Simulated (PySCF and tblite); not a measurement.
The numbers below are computed, except where a source is named.
2 diastereomers of C10H16, numbered alike:

```
isomer                                                                      SMILES  descriptors (one enantiomer)
     A   [CH:1]#[C:2][C@H:3]1[CH2:4][CH2:5][CH2:6][CH2:7][C@H:8]([CH3:9])[CH2:10]1                        3S, 8S
     B  [CH:1]#[C:2][C@@H:3]1[CH2:4][CH2:5][CH2:6][CH2:7][C@H:8]([CH3:9])[CH2:10]1                        3R, 8S
```

Protocol: conformer search, at most 6 conformers an isomer, GFN2-xTB geometries, energies B3LYP/6-31G* (D3(BJ) added where defined), weights at 298.15 K with GFN2-xTB thermal terms. Programs: PySCF with density fitting and tblite.

Problem. Rank the isomers by free energy at 298.15 K.

Solution. 
| isomer | ΔG (kcal/mol) | ΔE, lowest conformer | conformers | largest weight % | rms dipole (D) |
| --- | --- | --- | --- | --- | --- |
| A | 0.0 | 0.0 | 6 | 28 | 0.63 |
| B | 0.5 | 0.3 | 3 | 43 | 0.71 |

ΔG is for one enantiomer.

Problem. If they could interconvert freely, what would the mixture hold (chiral isomers as racemates)?

Solution. A 72 %, B 28 %. A racemate gains RT ln 2.

The conformer set may be incomplete (the search or the number kept was capped).

Timing: the run behind this (26 atoms in its input) needed 19 min on one thread of Intel Xeon Platinum 8488C, with a peak memory of 1.1 GiB. The host was shared with other jobs, which can slow a run.
